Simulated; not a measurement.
Pa44+, 47 electrons, occupied as [Kr] 4d10 4f1. Calculated with a radial shooting solver on a logarithmic mesh with Libxc functionals: non-relativistic Kohn-Sham, PBE, spin-polarised, spherical densities, point nucleus; open shells are filled with parallel spins first (spin-orbit coupling, left out, can overturn this in heavy ions); relativity is left out, which matters for an element this heavy.

Radial electron density D(r) = 4 pi r^2 rho(r):

```
   r/bohr * D(r) (the largest magnitude, 168, reaches the edge; | marks zero)
 0.001547 |   *
 0.001999 |     *
 0.002582 |        *
 0.003336 |             *
 0.004309 |                  *
 0.005566 |                        *
 0.007247 |                               *
 0.009362 |                                    *
  0.01209 |                                      *
  0.01562 |                                     *
  0.02018 |                                   *
  0.02607 |                                     *
  0.03394 |                                            *
  0.04384 |                                                     *
  0.05664 |                                                      *
  0.07316 |                                                *
   0.0945 |                                               *
   0.1221 |                                                   *
   0.1577 |                                          *
   0.2053 |                         *
   0.2652 |                        *
   0.3426 |                         *
   0.4426 |            *
   0.5717 |  *
   0.7385 *
   0.9616 *
```

D(r) has 4 maxima, at r = 0.0125, 0.0515, 0.122, 0.309 bohr, and minima at 0.0212, 0.0859, 0.235 bohr, inside which lie 1.91, 11.59, 29.48 electrons.

Cost: the calculation behind this took 0.17 s of wall time on one thread (processor not recorded).
